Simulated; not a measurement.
**Relaxing a trial structure of CH4AlBSi**

The starting geometry of this gas-phase singlet was optimised with GFN2-xTB.

```xyz
8

C     1.6096    0.8175    0.1105
Al   -1.0134   -0.6341    0.5190
B     0.2094    0.9497   -0.3114
Si    1.4370   -0.9409    0.5550
H     2.4763    1.4599    0.0828
H    -2.5012   -0.7846   -0.0041
H    -0.9529   -1.1066    2.0447
H    -0.3112    1.7999   -0.9283
```

Question: Predict what it relaxes into with PBE0-D3(BJ)/def2-SVP.

Answer: A new bond forms, giving a structure given below by its coordinates. Contacts that close: B3–Si4 (2.41 → 2.04 Å).

The energy falls by 1.18 eV over 11 steps:

```csv
step,E − E(last) (eV)
1,1.177
2,0.459
3,0.286
4,0.149
5,0.069
7,0.003
8,0.000
9,0.000
10,0.000
11,0.000
```

Final geometry (Å):

```xyz
8

C     1.7910    0.8281   -0.1505
Al   -1.1018   -0.6168    0.6345
B     0.3731    0.8916    0.0638
Si    1.4014   -0.8614    0.2853
H     2.6623    1.4208   -0.4218
H    -2.0082   -1.1675   -0.5464
H    -1.5740   -0.5722    2.1492
H    -0.5904    1.6383    0.0541
```

Frequencies at the end are all real (lowest 210 cm⁻¹). Run with an electronic-structure code, 17 s on 2 threads of Arm Neoverse V1, with other jobs on the host.
